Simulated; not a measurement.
Species: the vanadium ion V10+. Configuration: [Ne] 3s2 3p1. Method: non-relativistic Kohn-Sham, RPBE, spin-polarised, spherical densities, point nucleus; open shells are filled with parallel spins first; computed with a radial shooting solver on a logarithmic mesh with Libxc functionals.

Radial electron density D(r) = 4 pi r^2 rho(r):

r (bohr),D(r) (e/bohr),spin D(r)
0.007604,4.215,-0.0000683
0.009513,6.044,-0.0000234
0.0119,8.476,0.000143
0.01501,11.69,0.000631
0.01878,15.40,0.00180
0.02349,19.44,0.00448
0.02963,23.41,0.0105
0.03706,26.25,0.0226
0.04637,27.29,0.0456
0.05848,26.08,0.0885
0.07316,23.28,0.156
0.09153,20.60,0.252
0.1154,20.23,0.368
0.1444,23.10,0.454
0.1807,27.31,0.449
0.2278,28.90,0.300
0.285,24.82,0.0791
0.3566,16.59,-0.000280
0.4461,9.020,0.296
0.5626,5.552,0.953
0.7039,5.126,1.46
0.8806,4.259,1.35
1.111,2.199,0.729
1.389,0.6632,0.230
1.738,0.1044,0.0393
2.192,0.006538,0.00275
2.743,0.0001665,0.0000795

D(r) has 2 maxima, at r = 0.0464, 0.219 bohr, and minima at 0.106 bohr, inside which lie 2.15 electrons.

The run behind this needed 0.1 s (wall time) on one thread (processor not recorded).
